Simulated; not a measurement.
`[CH3][Al]([Cl])[BH]O` + `[SiH3]S` → `OBS[SiH3]` + `[CH3][AlH][Cl]`  (cleavage of the B–Al bond)

Program: an electronic-structure code. Geometries: PBE0-D4/def2-TZVP. ΔE: electronic, gas phase. CCSD(T)/CBS adds triple-zeta CCSD(T) − MP2 to the extrapolated MP2 energy (def2 sets, frozen cores). DFT in def2-TZVPP. Each species was taken in one conformer, which may not be the lowest.

```csv
level,ΔE (eV)
r2SCAN,-1.17
SCS-MP2/def2-QZVPP,-1.12
HF/CBS(def2),-1.03
CCSD/CBS(def2),-1.06
```

(1) What does CCSD(T)/CBS give? (An estimate is asked.)

Largest T1 diagnostic among the species: 0.014.

Answers

(1) The calculation gave: -1.09 eV. The listed levels differ from it by -0.08, -0.03, 0.06, 0.03 eV.

The D4 term adds −0.05 eV with B3LYP and −0.02 eV with PBE0; it sums over pairs of atoms, weighted by their polarisabilities, and B3LYP, whose exchange is more repulsive, gets the larger term. In def2-TZVPP, CCSD(T) changes the Hartree–Fock value by −0.04 eV (the triples alone add −0.03 eV) and MP2 changes it by −0.14 eV.

B3LYP here is the variant with VWN-RPA as its local correlation; programs differ in this.

CCSD(T)/CBS has its own doubt, a few kJ/mol and more with outer-core shells, so smaller differences from it don't rank the levels.

Wall-clock times of runs on species here (6 to 10 atoms): PBE0-D4/def2-TZVPP single point (4 runs), 2.3 to 3.3 s each on 2 to 4 threads; PBE0-D4/def2-TZVP vibrational analysis (3 runs), 28 s to 1.9 min each on 2 threads. They ran on Arm Neoverse V1 or Arm Neoverse V2 (where recorded). Some hosts were shared with other jobs. The program was a development build.
